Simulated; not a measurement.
Species: Al IV. Configuration: [Ne] (the NIST ground configuration). Calculated with a radial shooting solver on a logarithmic mesh with Libxc functionals: scalar-relativistic Kohn-Sham, SCAN, spin-polarised, spherical densities, finite nucleus; meta-GGA in the generalised Kohn-Sham scheme; Fermi nuclear charge, rms radius 3.061 fm.

Normalised radial functions P(r) = r R(r), r in bohr:

r	1s
0.01171	0.9211
0.01431	1.0869
0.01747	1.2730
0.02134	1.4776
0.02607	1.6963
0.03209	1.9304
0.0392	2.1497
0.04788	2.3466
0.05848	2.5001
0.07142	2.5865
0.08794	2.5798
0.1074	2.4619
0.1312	2.2289
0.1602	1.8929
0.1973	1.4723
0.241	1.0511
0.2943	0.6723
0.3595	0.3748
0.4391	0.1793
0.5406	0.0675
0.6603	0.0207
0.8064	0.0048
0.985	0.0008
1.203	0.0001
1.481	0.0000
1.809	0.0000
2.21	0.0000

1s: eigenvalue -1556.8 eV, 0 radial nodes, <r> = 0.120 bohr, 90 % of the charge inside 0.215 bohr.

The run behind this took 0.14 s of wall time on one thread (processor not recorded).
